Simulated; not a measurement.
Consider the formal hydrolysis of the Al–Si bond: `[NH2][Al]([SiH3])[CH2][SiH3]` + H₂O → `[NH2][Al]([OH])[CH2][SiH3]` + SiH₄.

Program: an electronic-structure code. Geometries: PBE0-D4/def2-TZVP. ΔE: electronic, gas phase. CBS: MP2 limit from def2 TZ/QZ plus the TZ coupled-cluster correction, frozen cores. This one scheme is used for every species. Functionals use def2-TZVPP. B3LYP here is the variant with VWN-RPA as its local correlation; programs differ in this. One conformer a species, not always the lowest.

CCSD(T)/CBS gives -30.3 kcal/mol.

(1) Another level gave -31.2 kcal/mol. Which?
A. B3LYP-D4/def2-TZVPP
B. B3LYP/def2-TZVPP
C. HF/def2-TZVPP
D. PBE-D4/def2-TZVPP

Largest T1 diagnostic among the species: 0.012.

## Answers

(1) A. B3LYP-D4 -31.2, PBE-D4 -25.6, HF/def2-TZVPP -35.9, B3LYP -32.4 kcal/mol.

In def2-TZVPP, CCSD(T) changes the Hartree–Fock value by +5.1 kcal/mol (the triples alone add +0.8 kcal/mol) and MP2 changes it by +3.0 kcal/mol. The D4 term adds +1.1 kcal/mol with B3LYP and +0.7 kcal/mol with PBE0; it sums over pairs of atoms, weighted by their polarisabilities, and B3LYP, whose exchange is more repulsive, gets the larger term. From PBE to PBE0 (25 % exact exchange), in def2-TZVPP and without D4, ΔE moves by −1.1 kcal/mol.

CCSD(T)/CBS has its own doubt, a few kJ/mol and more with outer-core shells, so smaller differences from it don't rank the levels.

Wall times of runs on species here: PBE0-D4/def2-TZVP relaxation (4 runs), 0.8 s to 1.8 min each. They ran on 2 to 4 threads of AMD EPYC 7R13 or Arm Neoverse V1 (where recorded), plus one NVIDIA H100 GPU for one of the runs. Some shared hosts and GPUs; development build.
